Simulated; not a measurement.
# A barrier at the coupled-cluster level

Start structure (Si2H8O2, singlet), relaxed at PBE0-D4/def2-TZVP:

Si1  (-1.293, -0.238, -0.391)
Si2  (0.401, -1.318, 0.805)
H3  (-1.711, -1.055, -1.566)
H4  (-2.501, -0.066, 0.467)
O5  (-0.767, 1.259, -0.914)
H6  (2.075, 1.783, 0.584)
O7  (1.936, 1.215, -0.177)
H8  (1.553, -1.702, -0.043)
H9  (0.826, -0.541, 1.996)
H10  (-0.259, -2.567, 1.295)
H11  (-1.345, 1.742, -1.507)
H12  (1.086, 1.488, -0.549)
(Å)

The step: Si₂H₆O ([OH][SiH2][SiH3]) + H₂O → SiH₄O₂ ([OH][SiH2][OH]) + SiH₄; bonds formed: Si1–O7, Si2–H6; bonds broken: Si1–Si2, H6–O7. Program: an electronic-structure code. Basis: def2-TZVPP and def2-QZVPP. Cores are frozen in the correlated methods. Extrapolation: Hartree–Fock as exp(−7.88 √X), correlation as X^−2.97. Energies below are by CCSD(T) at an estimated basis limit (MP2 extrapolated from triple and quadruple zeta, plus CCSD(T) − MP2 in triple zeta).

Q: What are the electronic barrier and the energy of the step, from the start structure to the end structure? (To be estimated.)

A: Computed: Barrier 40.21 kcal/mol; step energy -22.92 kcal/mol (downhill); reverse barrier, their difference, 63.13 kcal/mol. Barrier and step energy count from the start structure, the reverse barrier from the end structure.

The saddle point: One imaginary mode of 673i cm⁻¹.
| pair | start (Å) | saddle (Å) | end (Å) |
| --- | --- | --- | --- |
| Si1–O7 | 3.55 | 1.83 | 1.63 |
| Si2–H6 | 3.53 | 2.08 | 1.48 |
| Si1–Si2 | 2.34 | 2.76 | 3.97 |
| H6–O7 | 0.96 | 1.08 | 3.26 |

Zero-point energy (harmonic, PBE0-D4): ZPE is 50.35 kcal/mol at the start and 48.13 kcal/mol at the saddle, so the barrier goes from 40.21 to 37.99 kcal/mol.

No T1 diagnostic of these runs exceeds 0.013.

Labels in which every atom is bracketed show which atoms are joined, not bond orders.

For scale, one of the runs: CCSD(T)/def2-TZVPP, 258 basis functions, launched by `dft run in.yaml --threads 4 --pin off --events-out ev --progress --plain --max-ram 9574MiB`. The run took 2 min on 4 CPU threads of an Arm Neoverse V1 (shared host), with 5.7 GiB of host memory at its peak.
